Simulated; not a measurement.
Basis-set extrapolation for `C=CC[SiH2]F` (PBE0-D4/def2-TZVP geometry, frozen core, the Gaussian-basis code of the program). Multiplicity 1, RHF reference.

```csv
,def2-TZVPP,def2-QZVPP
HF,-506.202023,-506.221557
MP2 correlation,-0.871389,-0.936948
CCSD(T) correlation,-0.950081,not run
```

Energies in hartree. Use E(X) = E(∞) + A·exp(−7.88·√X) for Hartree–Fock and E(X) = E(∞) + B·X^(−2.97) for correlation, with X = 3 and 4, and add CCSD(T) minus MP2 of the smaller set to the MP2 limit.

Q: What is the CCSD(T) energy at the basis-set limit?

A: HF limit: -506.221557 + (-0.019534) × 0.13774 = -506.22425. MP2 limit: -0.936948 + (-0.065559) × 0.74074 = -0.98551. Higher-order term: -0.950081 − (-0.871389) = -0.07869. Total: -507.28845 hartree, 358.0 kJ/mol below CCSD(T)/def2-TZVPP.

Wall time of a run on this molecule: PBE0-D4/def2-TZVP vibrational analysis, 81 s. It ran on one NVIDIA H100 GPU, with 2 threads of AMD EPYC 7R13. Shared host and GPU; development build.
